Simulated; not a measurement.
All-electron atom: Ru4+ in [Ar] 3d10 4s2 4p5.75 4d4.25 (fractional occupations, a model configuration).

Method: scalar-relativistic Kohn-Sham, BLYP, spin-polarised, spherical densities, finite nucleus; open shells are filled with parallel spins first (spin-orbit coupling, left out, can overturn this in heavy ions); Fermi nuclear charge, rms radius 4.4809 fm; computed with a radial shooting solver on a logarithmic mesh with Libxc functionals.

Energy parts (eV):
part                       energy
total                 -123193.851
kinetic                127402.063
electron-nucleus      -295079.947
Hartree                 48087.675
exchange-correlation    -3603.642

Orbitals (lengths in bohr, moments of r in powers of bohr):
orbital  occ.  eigenvalue (eV)   <1/r>
1s up       1        -21993.94   45.87
1s down     1        -21993.89   45.87
2s up       1        -3208.335   10.37
2s down     1        -3207.540   10.37
2p up       3        -2879.343   10.06
2p down     3        -2878.716   10.06
3s up       1        -608.2485   3.595
3s down     1        -607.7900   3.594
3p up       3        -500.2065   3.424
3p down     3        -499.6876   3.423
3d up       5        -326.3708   3.196
3d down     5        -325.6029   3.196
4s up       1        -128.7405   1.365
4s down     1        -124.9859   1.373
4p up       3         -98.0677   1.232
4p down  2.75         -94.1863   1.237
4d up    4.25         -53.4484  0.9649
4d down     0         -49.7760  0.9520
4f up       0         -19.0898  0.4447
5s up       0         -40.1793  0.5625
5s down     0         -38.8423  0.5435
5p up       0         -32.2124  0.4948

The highest occupied level is 4d up at -53.448 eV. The density falls to 0.001 e/bohr^3 at r = 3.00 bohr. The spin density at the nucleus is -3.680 e/bohr^3 (1s -0.208, 2s -1.361, 3s 0.698, 4s -2.808). Summed over all electrons, <r^2> = 22.70 bohr^2, which gives a Langevin (diamagnetic) susceptibility term of -18 x 10^-6 cm^3/mol. The electron density at the nucleus is 1.125e+05 e/bohr^3 (large components only). Spin moment in Bohr magnetons: 4.5.

Timing: the calculation behind this took 0.27 s (wall time) on one thread (processor not recorded).
